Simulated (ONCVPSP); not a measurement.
**Building the ONCV potential for thallium (Tl) (LDA (Perdew-Wang 92), fully relativistic).**

The input file (ONCVPSP 4.0.1):

```
# ATOM AND REFERENCE CONFIGURATION
# atsym  z   nc   nv     iexc    psfile
  Tl 81.00   12    3  -001012      upf
#
#   n    l    f
    1    0    2.00
    2    0    2.00
    2    1    6.00
    3    0    2.00
    3    1    6.00
    3    2   10.00
    4    0    2.00
    4    1    6.00
    4    2   10.00
    4    3   14.00
    5    0    2.00
    5    1    6.00
    5    2   10.00
    6    0    2.00
    6    1    1.00
#
# PSEUDOPOTENTIAL AND OPTIMIZATION
# lmax
    2
#
#   l,   rc,      ep,       ncon, nbas, qcut
    0    1.70    0.00    4    7    3.20
    1    2.30    0.00    3    7    3.20
    2    2.15    0.00    4    9    7.70
#
# LOCAL POTENTIAL
# lloc, lpopt,  rc(5),   dvloc0
    4    5    1.15    0.00
#
# VANDERBILT-KLEINMAN-BYLANDER PROJECTORs
# l, nproj, debl
    0    2    2.20
    1    2    0.50
    2    2    2.20
#
# MODEL CORE CHARGE
# icmod, fcfact, rcfact
    2    0.40    0.85
#
# LOG DERIVATIVE ANALYSIS
# epsh1, epsh2, depsh
   -2.00    5.00    0.02
#
# OUTPUT GRID
# rlmax, drl
    6.00    0.01
#
# TEST CONFIGURATIONS
# ncnf
    4
# nvcnf
#   n    l    f
    3
    5    2   10.00
    6    0    2.00
    6    1    0.00
#
    3
    5    2   10.00
    6    0    1.00
    6    1    0.00
#
    3
    5    2   10.00
    6    0    0.00
    6    1    0.00
#
    3
    5    2    9.00
    6    0    0.00
    6    1    0.00
#
```

Command:

```bash
oncvpspr.x < Tl.dat > Tl.out
```

Output (shortened: citation, most of the input echo, consistency checks and plot data are left out):

```
ONCVPSP  (Optimized Norm-Conservinng Vanderbilt PSeudopotential)
relativistic version 4.0.1

#   n    l    f        energy (Ha)
    1    0    2.00    -3.1392332D+03
    2    0    2.00    -5.5850892D+02
    2    1    6.00    -4.6035755D+02    -5.3620134D+02
    3    0    2.00    -1.3328022D+02
    3    1    6.00    -1.0635613D+02    -1.2321415D+02
    3    2   10.00    -8.6115028D+01    -8.9717314D+01
    4    0    2.00    -2.9716547D+01
    4    1    6.00    -2.1275665D+01    -2.5383678D+01
    4    2   10.00    -1.3431760D+01    -1.4198075D+01
    4    3   14.00    -4.1149584D+00    -4.2841181D+00
    5    0    2.00    -4.8107158D+00
    5    1    6.00    -2.5994189D+00    -3.3509124D+00
    5    2   10.00    -5.4072392D-01    -6.2203743D-01
    6    0    2.00    -3.6021937D-01
    6    1    1.00    -8.4617812D-02    -1.2440515D-01

Reference configufation results
  iterations    24
  all-electron total energy (Ha)   -2.02778236D+04

Begin loop to  construct optimized pseudo wave functions
and semi-local pseudopoentials for all angular momenta

   Wellstate for l =  0  n =  8 kap= -1
     eigenvalue =   1.8398
     asymptotic potential =   2.3398
     half-point radius =  4.2646

Calculating optimized projector #   1

 for l=   0

    Fraction of norm inside rc  0.171007
    Optimizing pswf for qcut=   3.20 a_B^-1,  ecut=   5.13 Ha

optimize: ERROR ps0norm > uunorm, code will stop
```

The run stopped because the continuity conditions at rc already need more norm inside rc than the all-electron wave has, so norm conservation cannot be met.

The run took about 0.26 s on one core of a shared server CPU.
